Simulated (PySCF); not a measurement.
Series: butyltin and kin on the adamantane-like cage (RSn)4O6. Gas-phase values, no solvent. Each species was relaxed from one start; no search for lower structures was made at this level. In the def2 sets, heavy atoms carry core potentials.

Calculation: ωB97X-D3(BJ)/def2-SVP // PBE0-D3(BJ)/def2-SVP (PySCF). All candidates: neutral, multiplicity 1. 

```
Quantity           Value
-------------  ---------
LUMO             0.59 eV
HOMO           -10.26 eV
dipole moment     0.59 D
```

Q: Say which member has these values.
(A) (CH3Sn)4O6
(B) (CH2=CHSn)4O6
(C) (HSn)4O6

A: B, (CH2=CHSn)4O6. The others give (HSn)4O6: 0.31 eV, -10.75 eV, 0.00 D; (CH3Sn)4O6: 0.72 eV, -10.15 eV, 0.02 D
